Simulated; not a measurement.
All-electron atom: Fm XXXVIII in [Kr] 4d10 4f14 5s2 5p1. All-electron calculation, non-relativistic Kohn-Sham, TPSS, spin-polarised, spherical densities, point nucleus; open shells are filled with parallel spins first (spin-orbit coupling, left out, can overturn this in heavy ions); meta-GGA in the generalised Kohn-Sham scheme; relativity is left out, which matters for an element this heavy. Program: a radial shooting solver on a logarithmic mesh with Libxc functionals.

Normalised radial functions P(r) = r R(r), r in bohr:

```
   r/bohr * 4f up, o 5d up (the largest magnitude, 1.97, reaches the edge; | marks zero, & curves that meet)
 0.001247                             &
 0.001624                             &
 0.002114                             &
 0.002753                             &
 0.003556                             &
  0.00463                             &
 0.006029                             &
 0.007788                             &
  0.01014                             &
  0.01321                             &
  0.01706                             *o
  0.02221                             * o
  0.02892                             *  o
  0.03766                             |*   o
  0.04865                             | *    o
  0.06335                             |  *     o
  0.08249                             |      *  o
   0.1066                             |      o    *
   0.1387                             |o                *
   0.1807                     o       |                       *
   0.2334                o            |                          *
   0.3039                    o        |                        *
   0.3957                             |    o            *
   0.5152                             |         *       o
   0.6656                             |   *                o
   0.8667                             |*          o
    1.128                             *   o
    1.458                             *o
    1.898                             &
```

4f up: eigenvalue -1763.8 eV, 0 radial nodes, <r> = 0.290 bohr, 90 % of the charge inside 0.440 bohr. 5d up (empty): eigenvalue -1138.5 eV, 2 radial nodes at r = 0.141, 0.364 bohr, <r> = 0.612 bohr, 90 % of the charge inside 0.861 bohr.

The calculation behind this took 0.22 s of wall time on one thread (processor not recorded).
